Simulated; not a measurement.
# A series of barriers

1,1-elimination: in every member these bonds form or tighten: H–O; these break or loosen: Ga–H, Ga–O. Only the spectator groups change.

Gas-phase electronic energies, without zero-point energy, by CCSD(T) at an estimated basis limit (MP2 extrapolated from triple and quadruple zeta, plus CCSD(T) − MP2 in triple zeta); the program, def2-TZVPP and QZVPP, frozen cores, on PBE0-D4/def2-TZVP structures. Extrapolation: Hartree–Fock as exp(−7.88 √X), correlation as X^−2.97. All energies, in eV, count from the reactant; the end structure is reached by relaxing down from the saddle. Brackets give SMILES, or, where every atom is bracketed, only which atoms are joined. Steps whose reference was doubtful or whose search ended elsewhere are left out.

| reactants | products | saddle | end structure | saddle by PBE-D4/TZ |
| --- | --- | --- | --- | --- |
| GaH₃O ([OH][GaH2]) | GaH + H₂O | 2.683 | 1.073 | 2.236 |
| CH₅GaO ([CH3][GaH][OH]) | CH₃Ga ([CH3][Ga]) + H₂O | 2.628 | 1.108 | 2.183 |
| CH₅GaO ([CH3][O][GaH2]) | CH₄O ([CH3][OH]) + GaH | 2.558 | 0.973 | 2.120 |
| C₂H₇GaO ([CH3][O][GaH][CH3]) | CH₃Ga ([CH3][Ga]) + CH₄O ([CH3][OH]) | ? | 1.004 | 2.058 |

What is the height of the saddle for C₂H₇GaO ([CH3][O][GaH][CH3])? (Judge from chemistry; the value comes from the calculation.)

Computed: 2.501 eV relative to the reactant, the lowest of the series.

How do the PBE-D4 saddles lie against the coupled-cluster estimate?

All lower, by 0.438 to 0.447 eV.

The T1 diagnostic stays at or below 0.018. The restricted Hartree–Fock reference is unstable towards an unrestricted one at one or more of these structures. The filled d shells of Ga are correlated in sets not built for that, so values that involve them are less sure.

For scale, one of the runs: CCSD(T)/def2-TZVPP, 239 basis functions, launched by `dft run in.yaml --threads 4 --pin off --events-out ev --progress --plain --max-ram 9574MiB`. Hardware: 4 CPU threads of an Intel Xeon 6975P-C, shared host. Wall time 46 s; peak host memory 5.1 GiB.
